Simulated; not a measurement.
Consider the formal exchange of groups at a B–N bond: `CNB(N)O` + `C#N` → `N#CB(N)O` + CH₃NH₂.

Computed with an electronic-structure code on PBE0-D4/def2-TZVP structures; ΔE is electronic, products minus reactants. CCSD(T)/CBS is the MP2 limit (def2-TZVPP, def2-QZVPP) plus CCSD(T) − MP2 in def2-TZVPP, frozen cores. This one scheme is used for every species. Functionals use def2-TZVPP. B3LYP here is the variant with VWN-RPA as its local correlation; programs differ in this. One conformer a species, not always the lowest.

```
             level  ΔE (kJ/mol)  difference from CCSD(T)/CBS
         r2SCAN-D4         17.5                         -5.5
           PBE0-D4         17.6                         -5.4
           ωB97M-V         20.9                         -2.1
            r2SCAN         16.6                         -6.4
              PBE0         15.1                         -7.9
             B3LYP         14.6                         -8.4
     HF/def2-TZVPP         20.0                         -3.0
SCS-MP2/def2-TZVPP         19.8                         -3.2
     MP2/CBS(def2)         23.1                          0.1
    CCSD/CBS(def2)         23.8                          0.8
       CCSD(T)/CBS         23.0                            0
```

Largest T1 diagnostic among the species: 0.014.

From PBE to PBE0 (25 % exact exchange), in def2-TZVPP and without D4, ΔE moves by +4.4 kJ/mol. The D4 term adds +4.4 kJ/mol with B3LYP and +2.4 kJ/mol with PBE0; it sums over pairs of atoms, weighted by their polarisabilities, and B3LYP, whose exchange is more repulsive, gets the larger term.

CCSD(T)/CBS has its own doubt, a few kJ/mol and more with outer-core shells, so smaller differences from it don't rank the levels.

Wall times of runs on species here (3 to 12 atoms): PBE0-D4/def2-TZVPP single point (4 runs), 0.3 to 2.7 s each on 2 to 4 threads; CCSD(T)/def2-QZVPP single point, 3.6 s on 2 threads; PBE0-D4/def2-TZVP relaxation (4 runs), 1.3 to 42 s each on 2 to 4 threads; CCSD(T)/def2-TZVPP single point (4 runs), 0.6 s to 2.3 min each on 2 to 4 threads. The processor was Arm Neoverse V1 (where recorded). Some hosts were shared, and the program was a development build.
